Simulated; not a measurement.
Species: Mt-. Configuration: [Rn] 5f14 6d8 7s2.

All-electron calculation, scalar-relativistic Kohn-Sham, PBE, spin-polarised, spherical densities, finite nucleus; open shells are filled with parallel spins first (spin-orbit coupling, left out, can overturn this in heavy ions); Fermi nuclear charge, rms radius 6.02 fm (estimated from 0.836 A^(1/3) + 0.57 fm); hard spherical wall at 6 bohr. Program: a radial shooting solver on a logarithmic mesh with Libxc functionals.

Energy parts (hartree):
| part | energy |
|---|---|
| total | -43589.3431 |
| kinetic | 56378.1986 |
| electron-nucleus | -115036.4933 |
| Hartree | 15717.0088 |
| exchange-correlation | -648.0573 |

Orbitals (lengths in bohr, moments of r in powers of bohr; r(max) is where P^2 peaks):
orbital,occ.,eigenvalue (hartree),r(max),<r^2>
1s up,1,-6558.270,0.005670,0.0001548
1s down,1,-6558.270,0.005670,0.0001548
2s up,1,-1316.819,0.03618,0.002259
2s down,1,-1316.818,0.03618,0.002259
2p up,3,-1008.538,0.03305,0.002286
2p down,3,-1008.536,0.03305,0.002286
3s up,1,-349.7335,0.1043,0.01464
3s down,1,-349.7328,0.1043,0.01464
3p up,3,-267.1252,0.1119,0.01721
3p down,3,-267.1246,0.1119,0.01721
3d up,5,-213.9379,0.09254,0.01464
3d down,5,-213.9366,0.09254,0.01464
4s up,1,-97.84456,0.2311,0.06555
4s down,1,-97.84305,0.2311,0.06555
4p up,3,-71.07945,0.2564,0.08171
4p down,3,-71.07812,0.2564,0.08170
4d up,5,-50.82320,0.2590,0.08812
4d down,5,-50.82159,0.2590,0.08812
4f up,7,-31.58304,0.2189,0.08039
4f down,7,-31.58150,0.2189,0.08038
5s up,1,-24.19567,0.4625,0.2561
5s down,1,-24.19195,0.4625,0.2561
5p up,3,-15.37281,0.5265,0.3404
5p down,3,-15.36962,0.5266,0.3404
5d up,5,-8.10864,0.5807,0.4426
5d down,5,-8.10560,0.5807,0.4424
5f up,7,-1.45023,0.6541,0.7072
5f down,7,-1.44336,0.6540,0.7034
6s up,1,-3.73245,0.9318,1.116
6s down,1,-3.71758,0.9309,1.111
6p up,3,-1.48808,1.135,1.798
6p down,3,-1.45919,1.133,1.787
6d up,5,0.12115,1.559,4.977
6d down,3,0.15647,1.556,5.146
6f up,0,0.68597,4.016,15.42
6f down,0,0.69884,4.045,15.62
7s up,1,0.01183,2.337,8.158
7s down,1,0.03933,2.365,8.380
7p up,0,0.29626,3.379,12.76
7p down,0,0.31218,3.423,12.95
7d up,0,0.61953,4.235,15.35
7d down,0,0.63323,4.255,15.30

The highest occupied level is 6d down at 4.258 eV. The electron density at the nucleus is 3.075e+07 e/bohr^3 (large components only). Summed over all electrons, <r^2> = 89.63 bohr^2, which gives a Langevin (diamagnetic) susceptibility term of -71 x 10^-6 cm^3/mol. The spin density at the nucleus is -5.82 e/bohr^3 (1s -0.14, 2s -3.89, 3s 1.44, 4s 2.46, 5s 0.26, 6s -58.33, 7s 52.38). The pressure on the wall is 5.06 GPa. The density falls to 0.001 e/bohr^3 at r = 4.71 bohr. Spin moment in Bohr magnetons: 2.

The calculation behind this took 0.4 s of wall time on one thread (processor not recorded).
